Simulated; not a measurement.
Results of a calculation; reference values are marked as such.
All-electron atom: S II in [Ne] 3s0.5 3p4.5 (fractional occupations, a model configuration). Level of theory: scalar-relativistic Kohn-Sham, SCAN, spin-polarised, spherical densities, finite nucleus; open shells are filled with parallel spins first; meta-GGA in the generalised Kohn-Sham scheme; Fermi nuclear charge, rms radius 3.2611 fm (a radial shooting solver on a logarithmic mesh with Libxc functionals).

Local quantities along the radius. ELF = 1/(1 + alpha^2) is the electron localisation function; alpha = (tau - tau_W)/tau_unif compares the Pauli kinetic energy density with that of the uniform gas (summed over spins); r v_xc is r times the local exchange-correlation potential of spin up (hartree bohr, multiplicative part alone); 4 pi r^2 rho is in e/bohr. tau is taken from the large components.

r (bohr)    ELF    alpha    r v_xc  4 pi r^2 rho
0.005747  1.000  0.01152   -0.1184        0.9515
0.007306  1.000  0.01224   -0.1403         1.458
0.009362  1.000  0.01332   -0.1682         2.235
0.0119    1.000  0.01482   -0.2010         3.319
0.01513   1.000  0.01703   -0.2400         4.823
0.01939   1.000  0.02050   -0.2873         6.892
0.02465   0.999  0.02581   -0.3397         9.393
0.03158   0.999  0.03504   -0.3995         12.34
0.04015   0.997  0.05111   -0.4611         15.18
0.05104   0.993  0.08240   -0.5241         17.41
0.06541   0.977   0.1528   -0.5926         18.35
0.08315   0.910   0.3149   -0.6911         17.51
0.1066    0.659   0.7199   -0.4048         15.19
0.1355    0.323    1.448   -0.5769         12.89
0.1722    0.235    1.806   -0.6285         12.22
0.2207    0.413    1.193   -0.4198         13.97
0.2805    0.701   0.6532   -0.9428         16.66
0.3566    0.836   0.4429   -0.9972         17.56
0.457     0.858   0.4064    -1.043         14.76
0.5809    0.755   0.5697    -1.053         9.532
0.7444    0.274    1.627   -0.4276         4.749
0.9464    0.084    3.295   -0.6533         2.789
1.203     0.343    1.385   -0.8473         2.889
1.542     0.730   0.6082    -1.034         3.147
1.96      0.763   0.5567    -1.057         2.505
2.491     0.650   0.7343    -1.117         1.379
3.193     0.360    1.332    -2.292        0.4810
4.059     0.086    3.255  -0.09427        0.1057
5.201     0.007    11.99   -0.1527       0.01204
6.612     0.000    65.22  -0.06112     0.0007301

On this mesh the ELF has minima near r = 0.17, 0.95 bohr, which separate the shells, and maxima near 0.41 (0.86), 1.7 (0.77).

Timing: the calculation behind this took 0.2 s (wall time) on one thread (processor not recorded).
